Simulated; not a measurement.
The nuclear charge of neutral roentgenium is varied continuously with 111 electrons held in [Rn] 5f14 6d10 7s1 (a fixed model configuration). Method: Dirac Kohn-Sham, PBE, spin-unpolarised, spherical densities, finite nucleus; Fermi nuclear charge, rms radius 6.05 fm (estimated from 0.836 A^(1/3) + 0.57 fm); computed with a radial shooting solver on a logarithmic mesh with Libxc functionals. By the Hellmann-Feynman theorem dE/dZ = E(electron-nucleus)/Z, the electronic potential at the nucleus (averaged over a nucleus of fixed radius).

Z      E (hartree)  E(electron-nucleus)/Z (hartree)   HOMO  e(HOMO) (eV)  <r> HOMO (bohr)
110.8  -45968.4634                         -1142.32  6d5/2        -3.615            1.992
110.9  -46082.8114                         -1144.64  6d5/2        -4.517            1.967
111    -46197.3917                         -1146.97  6d5/2        -5.446            1.944
111.1  -46312.2050                         -1149.30  6d5/2        -6.400            1.922
111.2  -46427.2518                         -1151.64  6d5/2        -7.379            1.901
111.3  -46542.5328                         -1153.98  6d5/2        -8.381            1.882
111.4  -46658.0484                         -1156.33  6d5/2        -9.405            1.863
111.5  -46773.7993                         -1158.69  6d5/2       -10.452            1.845
111.6  -46889.7862                         -1161.05  6d5/2       -11.519            1.828
111.7  -47006.0096                         -1163.42  6d5/2       -12.606            1.811
111.8  -47122.4702                         -1165.79  6d5/2       -13.713            1.795
111.9  -47239.1685                         -1168.17  6d5/2       -14.840            1.780
112    -47356.1053                         -1170.56  6d5/2       -15.985            1.765

The central difference of E at Z = 111 is -1146.968 hartree, to compare with the third column; the second derivative is -23.3 hartree.

Time and hardware: 13 timed runs behind this needed 0.26 to 0.29 s of wall time each (median 0.27 s), on one thread (processor not recorded).
